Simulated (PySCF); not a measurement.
What settings do to a single point of Yb(NH2)3

The sound run of Yb(NH2)3 (singlet in the valence; each metal's 4f electrons, 13 of them, lie in its core potential, out of spins and levels) uses PySCF 2.14.0, RKS BP86, Yb lcecp-1-SVP with ECP59, N def2-SVP, H def2-SVP; non-relativistic Hamiltonian with scalar-relativistic core potentials where named; density fitting; no spin-orbit coupling, grid (50, 194), threshold 1e-8 Eh and 55 cycles, at the relaxed geometry:

```xyz
10

Yb   -0.0039    0.0105   -0.0376
N     2.1262    0.0040   -0.2354
H     2.7696    0.8092   -0.2423
H     2.7325   -0.8249   -0.3235
N    -1.0634    1.8539    0.2163
H    -2.0776    1.9758    0.3564
H    -0.6745    2.8082    0.2417
N    -1.0638   -1.8483   -0.0032
H    -2.0780   -1.9921    0.1112
H    -0.6671   -2.7961   -0.0835
```

There Yb1 has a Mulliken charge of 0.70 e and the dipole about the centre of mass is 0.08 D. Each run below changes one thing and starts from free metal ions and neutral atoms unless it says otherwise; with 55 cycles, smearing, a level shift and second-order steps follow where DIIS fails, and their cycles count. Energy shifts count from the sound run. On f atoms grids over 110 angular points are at least (60, 302).

| change | outcome | cycles | energy shift (eV) | largest force component (eV/Å) | charge on Yb1 (e) | dipole about the centre of mass (D) |
| --- | --- | --- | --- | --- | --- | --- |
| start from the bare core Hamiltonian, limit 94 cycles | converged | 14 | 0.0000 | 0.02 | 0.70 | 0.08 |
| grid (30, 86) | converged | 9 | 0.0020 | 0.04 | 0.70 | 0.07 |

Task: One further run converged with energy shift (eV) 1.06, largest force component (eV/Å) 3.12, charge on Yb1 (e) 0.58, dipole about the centre of mass (D) 0.07. Which change was it?
A. spin (2S) set to 3, limit 85 cycles
B. threshold 1e-05
C. all coordinates × 0.94

Result: C.

Task: And the other changes listed?

Result: 
```tsv
change	outcome	cycles	energy shift (eV)	largest force component (eV/Å)	charge on Yb1 (e)	dipole about the centre of mass (D)
threshold 1e-05	converged	6	0.0000	0.02	0.70	0.08
spin (2S) set to 3, limit 85 cycles	refused	–	–	–	–	–
```

Forces carry noise of the integration grid, about 0.01 to 0.03 eV/Å.

An lcecp potential fixes the number of 4f electrons, so in runs with it no electron can move into or out of that shell.

Run times: 6 of the runs behind this (PySCF; inputs of 10 atoms) needed 4 s to 3.4 min of wall time each (median 6 s), on 2 threads of Arm Neoverse V1. The hosts were shared, so the times are rough.
